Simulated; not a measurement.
Polarisability of the seaborgium ion Sg5+, [Rn] 5f14 6d1, at imaginary frequency. Method: scalar-relativistic Kohn-Sham, exchange-only LDA, spin-polarised, spherical densities, finite nucleus; open shells are filled with parallel spins first (spin-orbit coupling, left out, can overturn this in heavy ions); Fermi nuclear charge, rms radius 5.97 fm (estimated from 0.836 A^(1/3) + 0.57 fm); computed with a radial shooting solver on a logarithmic mesh with Libxc functionals. Response by self-consistent Sternheimer equations with the Hartree and adiabatic exchange-only LDA kernel, the relativistic mass of each level held fixed and spin-orbit coupling left out.

w (hartree)  alpha1(iw) (bohr^3)
0.00266                    4.506
0.0143                     4.505
0.0360                     4.501
0.0697                     4.488
0.118                      4.455
0.186                      4.386
0.280                      4.255
0.413                      4.033
0.605                      3.695
0.892                      3.221
1.35                       2.596
2.12                       1.848
3.59                       1.092
6.94                      0.4757
17.5                      0.1146

Static values: alpha1 = 4.506 bohr^3 (0.6677 angstrom^3; uncoupled 7.877). C6 = 26.03, triple-dipole C9 = 78.61 atomic units. One-pole (London) frequency 4 C6 / (3 alpha1^2) = 1.709 hartree, against 1.890 for minus the highest occupied eigenvalue.

Run time: the calculation behind this took 4.3 s of wall time on one thread (processor not recorded).
